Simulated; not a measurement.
Born–Oppenheimer molecular dynamics of BH7OSi3 (12 atoms, charge 0, multiplicity 1). It starts at the highest image of a converged band. Of that band: Neighbouring images differ by up to 2.0 eV, so the band resolves the path poorly. A vibrational analysis at the climbing image gives one clearly imaginary mode, 996i cm⁻¹: a first-order saddle point.

The calculation used an electronic-structure code, RKS PBE-D4/STO-3G.

```yaml
ensemble: NVE (velocity Verlet)
time_step: 0.5 fs
steps_asked: 200
starting_velocities_drawn_for: 100 K
seed: 9608
```

First frame:

```xyz
12
Properties=species:S:1:pos:R:3
O -0.052 1.068 2.905
Si 0.428 0.078 1.322
B -0.556 -1.486 1.018
Si -0.792 -0.530 -0.587
Si 0.760 -0.068 -2.151
H -0.660 1.808 2.490
H 1.066 1.303 2.080
H -1.359 -2.056 1.658
H -2.130 -0.294 -1.137
H 2.103 -0.321 -1.652
H 0.567 -0.883 -3.344
H 0.703 1.326 -2.570
```

What does the run give?

The run went to its last step.

```
steps done                                               : 200
time covered                                             : 100 fs
mean temperature over the second half                    : 1085 K
spread of the potential energy over the second half      : 26.2 meV per atom
mean potential energy of the second half above the start : -106.1 meV per atom
```

The conserved energy stayed within 0.41 meV per atom of its start (net change -0.083 meV per atom), so the integration is sound. The system heated up, since it started high on the potential surface and ran downhill. A run of 0.1 ps of so small a system gives no equilibrium averages. The orbitals stay closed-shell, which can raise the energy where a bond breaks towards radicals; this wasn't checked here. Limits of this set-up: minimal basis.

What happens to the structure?

The step under study would form O1–H7 and break Si2–H7. These pairs go: O1–H7 1.41 → 2.24 Å, Si2–H7 1.58 → 1.37 Å. In the last frame they stand as before the step (other bonds may differ from the relaxed reactants and products). It ends as one piece, BH7OSi3. Pairs count as bonded within 1.25 times the sum of covalent radii (0.12 Å more for H–H). The details hang on the random start.

How do temperature and energy run in time?


```
time (fs)  T (K)  potential energy less start (eV)  conserved less start (meV/atom)
      0.0    100                             0.000                             0.00
      3.0     57                             0.056                             0.06
      6.0     52                             0.063                             0.03
      9.0     32                             0.089                             0.04
     12.0     42                             0.076                             0.04
     15.0     65                             0.046                             0.04
     18.0     88                             0.015                             0.03
     21.0    130                            -0.038                             0.07
     24.0    319                            -0.282                             0.10
     27.0    869                            -0.993                             0.07
     30.0   1544                            -1.869                            -0.24
     33.0   1468                            -1.770                            -0.14
     36.0   1069                            -1.253                            -0.01
     39.0    876                            -1.004                            -0.11
     42.0    486                            -0.500                            -0.12
     45.0    579                            -0.620                            -0.05
     48.0   1091                            -1.284                            -0.22
     51.0    943                            -1.090                             0.00
     54.0   1110                            -1.306                            -0.01
     57.0   1409                            -1.695                            -0.33
     60.0    889                            -1.018                             0.15
     63.0    692                            -0.766                            -0.07
     66.0    545                            -0.574                             0.07
     69.0    836                            -0.951                             0.02
     72.0   1323                            -1.582                            -0.10
     75.0   1470                            -1.772                            -0.13
     78.0   1199                            -1.421                            -0.02
     81.0    988                            -1.147                             0.06
     84.0   1128                            -1.331                            -0.19
     87.0   1046                            -1.221                             0.14
     90.0   1318                            -1.578                            -0.27
     93.0   1049                            -1.226                             0.07
     96.0   1210                            -1.435                            -0.05
     99.0   1287                            -1.538                            -0.29
```

The run took 9.3 min on 1 thread of Arm Neoverse V1, on a shared host, peak memory 0.097 GiB.
